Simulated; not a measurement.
Reaction (ligand exchange at the Si–C bond): `C[SiH2]C1N=CO1` + `N[SiH2]F` → `C[SiH2]N[SiH2]F` + `C1=NCO1`

Calculated with an electronic-structure code (gas phase, PBE0-D4/def2-TZVP geometries, no zero-point term in ΔE). CCSD(T)/CBS is the MP2 limit (def2-TZVPP, def2-QZVPP) plus CCSD(T) − MP2 in def2-TZVPP, frozen cores. Functionals use def2-TZVPP. B3LYP here is the variant with VWN-RPA as its local correlation; programs differ in this. Each species was taken in one conformer, which may not be the lowest.

Is it downhill or uphill in electronic energy at CCSD(T)/CBS, and by how much? (An estimate is asked.)

The calculation gave: Downhill: ΔE = -0.65 eV.

What do these levels give: PBE-D4, B3LYP-D4, r2SCAN, MP2/def2-TZVPP, HF/def2-QZVPP, CCSD/CBS(def2)? (Best estimate.)

The program gave: PBE-D4 -0.56, B3LYP-D4 -0.64, r2SCAN -0.63, MP2/def2-TZVPP -0.66, HF/def2-QZVPP -0.83, CCSD/CBS(def2) -0.68 eV.

Largest T1 diagnostic among the species: 0.015.

In def2-TZVPP, CCSD(T) changes the Hartree–Fock value by +0.15 eV (the triples alone add +0.03 eV) and MP2 changes it by +0.16 eV. From PBE to PBE0 (25 % exact exchange), in def2-TZVPP and without D4, ΔE moves by −0.06 eV.

Wall-clock times of runs on species here (7 to 13 atoms): PBE-D4/def2-TZVPP single point (4 runs), 1.7 to 5.5 s each; CCSD(T)/def2-TZVPP single point (4 runs), 21 s to 25 min each. They ran on 2 to 4 threads of Arm Neoverse N1 or Arm Neoverse V1 (where recorded). Some hosts were shared, so the times are rough. The program was a development build.
